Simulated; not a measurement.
The same path of C2H7FSi (11 atoms, charge 0, multiplicity 1) was run twice with different band settings. Lost on the way: Si1–F2, Si1–H3. Made: F2–H3.

Level of theory: RKS PBE0/6-31G*.

Relaxed end points:

```xyz
11
Properties=species:S:1:pos:R:3
Si 0.120 0.004 0.006
F 0.237 -0.106 1.618
H 1.511 0.108 -0.524
C -0.850 1.542 -0.423
H -1.877 1.487 -0.045
H -0.383 2.438 0.001
H -0.899 1.674 -1.510
C -0.703 -1.544 -0.642
H -1.709 -1.664 -0.224
H -0.797 -1.500 -1.734
H -0.125 -2.440 -0.392
```

```xyz
11
Properties=species:S:1:pos:R:3
Si 0.265 0.026 -0.974
F 1.186 0.073 1.103
H 1.993 0.089 0.609
C -0.969 1.439 -0.612
H -1.762 1.407 -1.375
H -1.461 1.330 0.362
H -0.506 2.430 -0.665
C -0.868 -1.467 -0.609
H -1.503 -1.336 0.276
H -1.541 -1.586 -1.472
H -0.311 -2.405 -0.513
```

Common settings: spring 5.0 eV/Å²; optimiser quadratic models (default); start path through a guess of the saddle point; force threshold 0.05 eV/Å; iteration limit 60; end points relaxed.

| run | movable images | climbing image |
| --- | --- | --- |
| 1 | 5 | yes |
| 2 | 4 | no |

Problem. What does each run give, and how far can it be trusted?

Solution. Run 1: converged after 25 iterations, highest image 3.915 eV above the first end. Neighbouring images differ by up to 1.8 eV, so the band resolves the path poorly. A vibrational analysis at the climbing image gives one clearly imaginary mode, 854i cm⁻¹: a first-order saddle point.
Run 2: converged after 12 iterations, highest image 3.801 eV above the first end. Neighbouring images differ by up to 2.4 eV, so the band resolves the path poorly. No image climbed, so the highest image needn't sit at the top of the path.
The orbitals stay closed-shell, which can raise the energy where a bond breaks towards radicals; this wasn't checked here.

Wall-clock times: PBE0/6-31G* relaxation (2 runs, 11 atoms), 29 to 72 s each; PBE0/6-31G* vibrational analysis, 3.2 min; PBE0/6-31G* path search (2 runs, 11 atoms), 3.3 to 8 min each. They ran on one thread of AMD EPYC 7R43 (Zen 3). Launch command: `dft run input.yaml --threads 1 --pin off --max-ram 2048MiB --backend cpu --events-out ev --progress --plain --runs-dir out`. This isn't a like-for-like benchmark. The hosts were shared, so the times are rough. The program was a development build.
